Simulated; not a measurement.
The same path of CH4O2SSi (9 atoms, charge 0, multiplicity 1) was run twice with different band settings. The coordinate that changes most is the dihedral H6–C2–Si3–O4.

Computed with RKS CAM-B3LYP-D4/6-31G.

Relaxed end points:

```xyz
9
Properties=species:S:1:pos:R:3
O -2.057 0.265 -0.366
C -0.976 0.847 -0.519
Si 0.640 -0.209 -0.363
O 0.013 -1.782 -0.167
S 1.855 0.547 1.326
H -0.946 1.932 -0.707
H 1.554 -0.131 -1.533
H -0.943 -1.901 -0.030
H 0.948 0.385 2.342
```

```xyz
9
Properties=species:S:1:pos:R:3
O -1.121 1.436 1.098
C -0.809 1.120 -0.054
Si 0.608 -0.165 -0.403
O -0.002 -1.438 -1.364
S 1.261 -0.746 1.624
H -1.348 1.558 -0.911
H 1.701 0.423 -1.219
H -0.481 -2.218 -1.050
H 0.281 -0.016 2.262
```

Common settings: movable images 5; climbing image yes; spring 5.0 eV/Å²; start path IDPP; force threshold 0.05 eV/Å; iteration limit 60; end points relaxed.

| run | optimiser | largest step |
| --- | --- | --- |
| 1 | quadratic models (default) | default |
| 2 | lbfgs | 0.5 Å |

What does each run give, and how far can it be trusted?

Run 1: converged after 6 iterations, highest image 0.042 eV above the first end. A vibrational analysis at the climbing image gives one clearly imaginary mode, 66i cm⁻¹: a first-order saddle point.
Run 2: converged after 31 iterations, highest image 0.040 eV above the first end. Another band between the same ends (5 images) ends at a top of the same energy, where a vibrational analysis finds 1 clearly imaginary mode.
Limits of this set-up: no polarisation functions.

Wall-clock times: CAM-B3LYP-D4/6-31G relaxation (2 runs, 9 atoms), 48 to 65 s each; CAM-B3LYP-D4/6-31G vibrational analysis, 2.5 min; CAM-B3LYP-D4/6-31G path search (2 runs, 9 atoms), 2.3 to 9.7 min each. They ran on one thread (processor not recorded). Launch command: `dft run input.yaml --threads 1 --pin off --max-ram 2048MiB --backend cpu --events-out ev --progress --plain --runs-dir out`. Each time covers all that its run computed. The program was a development build.
